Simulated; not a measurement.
`N=CC(F)[SiH3]`, relaxed with RKS PBE-D4/def2-SVP from a rough embedded geometry. The force threshold is 0.03 eV/Å; the program also tests the step.

Charge 0, multiplicity 1.

Start:

```xyz
11

N     2.280   -0.516   -0.233
C     1.084   -0.599   -0.560
C    -0.040   -0.464    0.426
F    -0.821   -1.657    0.435
Si   -1.275    0.875   -0.023
H     2.449   -0.280    0.755
H     0.809   -0.823   -1.629
H     0.297   -0.285    1.391
H    -1.813    0.651   -1.445
H    -2.390    0.918    0.911
H    -0.580    2.183   -0.029
```

Problem. How much energy does the relaxation release, and in how many steps? (An estimate is asked.)

Solution. Computed: 8.57 kcal/mol, in 14 steps, 1 of them rejected.

Problem. Which bonds change most? (Estimate.)

Solution. Computed: C3–H8 from 1.038 to 1.116 Å; C3–Si5 from 1.876 to 1.933 Å; Si5–H10 from 1.455 to 1.501 Å; N1–C2 from 1.242 to 1.280 Å.

Problem. Give the relaxed structure. (An estimate is asked.)

Solution. The program gave:
```xyz
11

N     2.177   -0.159   -0.418
C     1.057   -0.774   -0.493
C    -0.136   -0.648    0.419
F    -0.993   -1.744    0.259
Si   -1.155    0.940   -0.002
H     2.200    0.449    0.426
H     0.883   -1.463   -1.352
H     0.195   -0.604    1.484
H    -1.558    0.879   -1.446
H    -2.373    0.976    0.876
H    -0.296    2.148    0.248
```
